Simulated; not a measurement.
All-electron atom: Mt in [Rn] 5f14 6d7 7s2 (a chosen configuration; the ground configuration is not known). Calculated with a radial shooting solver on a logarithmic mesh with Libxc functionals: Dirac Kohn-Sham, BLYP, spin-unpolarised, spherical densities, point nucleus; open shells are shared between the two j in proportion to 2j + 1.

Unscreened Slater integrals over Kohn-Sham orbitals (cm^-1). Large and small components are both included. Empty in this configuration: 7p1/2.

F0(6d5/2,6d5/2): 96115
F2(6d5/2,6d5/2): 49402
F4(6d5/2,6d5/2): 32452
F0(6d5/2,6d3/2): 100460
F2(6d5/2,6d3/2): 51687
G2(6d5/2,6d3/2): 51393
G4(6d5/2,6d3/2): 33892
F0(6d5/2,7s1/2): 81509
G2(6d5/2,7s1/2): 31784
F0(6d5/2,6p3/2): 113980
F2(6d5/2,6p3/2): 53793
G1(6d5/2,6p3/2): 60255
G3(6d5/2,6p3/2): 37554
F0(6d5/2,7p1/2): 65365
G3(6d5/2,7p1/2): 14962
F0(6d3/2,6d3/2): 105450
F2(6d3/2,6d3/2): 54825
F0(6d3/2,7s1/2): 83853
G2(6d3/2,7s1/2): 28671
F0(6d3/2,6p3/2): 121470
F2(6d3/2,6p3/2): 60189
G1(6d3/2,6p3/2): 71304
G3(6d3/2,6p3/2): 44401
F0(6d3/2,7p1/2): 66539
G1(6d3/2,7p1/2): 18662
F0(7s1/2,7s1/2): 73588
F0(7s1/2,6p3/2): 90075
G1(7s1/2,6p3/2): 12513
F0(7s1/2,7p1/2): 61492
G1(7s1/2,7p1/2): 37785
F0(6p3/2,6p3/2): 148600
F2(6p3/2,6p3/2): 81266
F0(6p3/2,7p1/2): 69416
G2(6p3/2,7p1/2): 4255.2
F0(7p1/2,7p1/2): 54012

The run behind this needed 0.2 s (wall time) on one thread (processor not recorded).
